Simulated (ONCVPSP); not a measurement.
hydrogen: ONCV pseudisation with LDA (Perdew-Wang 92), fully relativistic reference atom.

| Quantity | Value |
| --- | --- |
| Element | H |
| Generator | ONCVPSP 4.0.1 |
| Type | optimised norm-conserving Vanderbilt (ONCV) |
| Functional | LDA (Perdew-Wang 92) |
| Relativity | fully relativistic |
| Frozen core | none |
| Valence charge | 1 |
| Reference configuration | 1s1 |
| Partial waves | 1s: rc 1.40 bohr, ncon 4, nbas 7, qcut 5.9 1/bohr, 2 projectors, debl 0.5 Ha; p scattering state at 0.47 Ha: rc 1.25 bohr, ncon 4, nbas 7, qcut 5.5 1/bohr, 1 projector |
| Local potential | polynomial inside 1.10 bohr (lpopt 5, dvloc0 6 Ha) |
| Core correction | none |

Open shells are filled in proportion to 2j + 1.

All-electron outer shells of the reference configuration (LDA (PZ), scalar-relativistic, ld1.x):

```csv
shell,level (eV),outermost node (bohr),outermost maximum (bohr)
1s,-6.36,–,1.05
```

(1) Estimate the cutoffs (Ha) at which the residual kinetic energy of the hardest occupied pseudo-wave falls to 1 and 0.1 mHa per electron.

(2) Does the potential have ghost states?

Results:

(1) 12 Ha and 16 Ha.

(2) No bound ghost flagged; no localised positive-energy state flagged.

Timing: the ONCVPSP run behind this took 1.1 s of wall time on one thread (processor not recorded).
